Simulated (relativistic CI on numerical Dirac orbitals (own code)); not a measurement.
## Energy levels of Rf52+

Computed by Dirac-Coulomb-Breit CI, orbitals from a KLI potential per configuration, QED by a radiative potential, unscaled Slater integrals (own radial code, finite nucleus).

Configuration list (outside the closed core [Ar] 3d10): 4s²4p⁶4d¹⁰4f⁶, 4s²4p⁶4d⁹4f⁷, 4s²4p⁶4d¹⁰4f⁵5s, 4s²4p⁵4d¹⁰4f⁷, 4s²4p⁶4d¹⁰4f⁵5p, 4s²4p⁶4d¹⁰4f⁴5s², 4s4p⁶4d¹⁰4f⁷, 4p⁶4d¹⁰4f⁸, 4s²4p⁶4d¹⁰4f⁵6s, 4s²4p⁵4d¹⁰4f⁵5s², 4s²4p⁶4d¹⁰4f⁵7s. Levels of other configurations are missing.

The lowest level is 4s²4p⁶4d¹⁰4f⁶ ³P0, with 45 % of that term; Hund's rules for 4s²4p⁶4d¹⁰4f⁶ give ⁷F with J = 0, of which the calculation keeps J, while another term leads.

| No. | Configuration | Term | J | E (cm⁻¹) | % | Landé g | Lifetime (s) |
| --- | --- | --- | --- | --- | --- | --- | --- |
| 1 | 4s²4p⁶4d¹⁰4f⁶ | ³P | 0 | 0 | 45 |  |  |
| 2 | 4s²4p⁶4d¹⁰4f⁶ | ⁵D | 1 | 184131 | 54 | 1.492 | 4.29e-06 |
| 3 | 4s²4p⁶4d¹⁰4f⁶ | ⁵D | 2 | 257643 | 24 | 1.234 | 8.81e-05 |
| 4 | 4s²4p⁶4d¹⁰4f⁶ | ³H | 6 | 258166 | 21 | 1.038 |  |
| 5 | 4s²4p⁶4d¹⁰4f⁶ | ³F | 3 | 286621 | 17 | 1.141 | 1.64e-03 |
| 6 | 4s²4p⁶4d¹⁰4f⁶ | ⁵G | 4 | 307804 | 15 | 1.109 | 4.82e-03 |
| 7 | 4s²4p⁶4d¹⁰4f⁶ | ³H | 5 | 311839 | 17 | 1.088 | 7.26e-04 |
| 8 | 4s²4p⁶4d¹⁰4f⁶ | ⁷F | 0 | 395315 | 55 |  | 1.62e-06 |
| 9 | 4s²4p⁶4d¹⁰4f⁶ | ⁷F | 2 | 408945 | 28 | 1.258 | 2.34e-06 |
| 10 | 4s²4p⁶4d¹⁰4f⁶ | ⁵G | 6 | 434779 | 28 | 1.085 | 4.59e-06 |
| 11 | 4s²4p⁶4d¹⁰4f⁶ | ⁷F | 3 | 441679 | 38 | 1.180 | 4.61e-06 |
| 12 | 4s²4p⁶4d¹⁰4f⁶ | ⁷F | 1 | 460632 | 29 | 1.114 | 3.53e-06 |
| 13 | 4s²4p⁶4d¹⁰4f⁶ | ³K | 7 | 463191 | 29 | 1.037 | 6.22e-06 |
| 14 | 4s²4p⁶4d¹⁰4f⁶ | ⁷F | 4 | 463728 | 33 | 1.138 | 5.83e-06 |
| 15 | 4s²4p⁶4d¹⁰4f⁶ | ⁷F | 5 | 470391 | 25 | 1.108 | 5.96e-06 |
| 16 | 4s²4p⁶4d¹⁰4f⁶ | ³M | 10 | 482888 | 33 | 1.034 |  |
| 17 | 4s²4p⁶4d¹⁰4f⁶ | ³I | 5 | 485248 | 19 | 1.022 | 5.13e-06 |
| 18 | 4s²4p⁶4d¹⁰4f⁶ | ⁵D | 2 | 490531 | 26 | 1.069 | 7.68e-06 |
| 19 | 4s²4p⁶4d¹⁰4f⁶ | ³K | 8 | 493234 | 25 | 1.026 | 2.89e-03 |
| 20 | 4s²4p⁶4d¹⁰4f⁶ | ³F | 3 | 503647 | 22 | 1.028 | 1.44e-05 |
| 21 | 4s²4p⁶4d¹⁰4f⁶ | ⁵H | 4 | 505885 | 20 | 1.007 | 1.84e-05 |
| 22 | 4s²4p⁶4d¹⁰4f⁶ | ⁵G | 2 | 511341 | 27 | 1.085 | 3.23e-06 |
| 23 | 4s²4p⁶4d¹⁰4f⁶ | ³M | 9 | 514897 | 29 | 1.038 | 2.50e-03 |
| 24 | 4s²4p⁶4d¹⁰4f⁶ | ³H | 6 | 518062 | 20 | 1.047 | 5.99e-05 |
| 25 | 4s²4p⁶4d¹⁰4f⁶ | ³G | 4 | 521953 | 25 | 1.040 | 1.69e-05 |
| 26 | 4s²4p⁶4d¹⁰4f⁶ | ³H | 5 | 528192 | 26 | 1.067 | 9.12e-06 |
| 27 | 4s²4p⁶4d¹⁰4f⁶ | ⁵G | 3 | 529318 | 20 | 1.006 | 3.64e-06 |
| 28 | 4s²4p⁶4d¹⁰4f⁶ | ³I | 6 | 532985 | 29 | 1.054 | 1.19e-05 |
| 29 | 4s²4p⁶4d¹⁰4f⁶ | ³K | 7 | 538281 | 27 | 1.022 | 1.25e-04 |
| 30 | 4s²4p⁶4d¹⁰4f⁶ | ⁵I | 6 | 541137 | 19 | 1.058 | 1.42e-05 |

Energies count from the lowest computed level; lifetimes are radiative, by E1, M1, E2, M2 decay to levels of this space only; some are left blank where a channel outside the calculation adds to the decay or the decay crosses a small, uncertain gap.

The mean weight of the leading LS term, summed over parents, in these 30 levels is 27 %, and that of the leading jj configuration (from the same eigenvectors) 92 %, so jj coupling describes them better and the LS labels are nominal.

At this charge energies of transitions that change n are usually good to better than 1 %, and those within a shell (Δn = 0) to a few per cent.

LS names give the leading component of a level, which can be under half, so a name can repeat, a term be missing and a line seem to break the LS rules.

The run behind this took 27 s of wall time on one thread (processor not recorded).
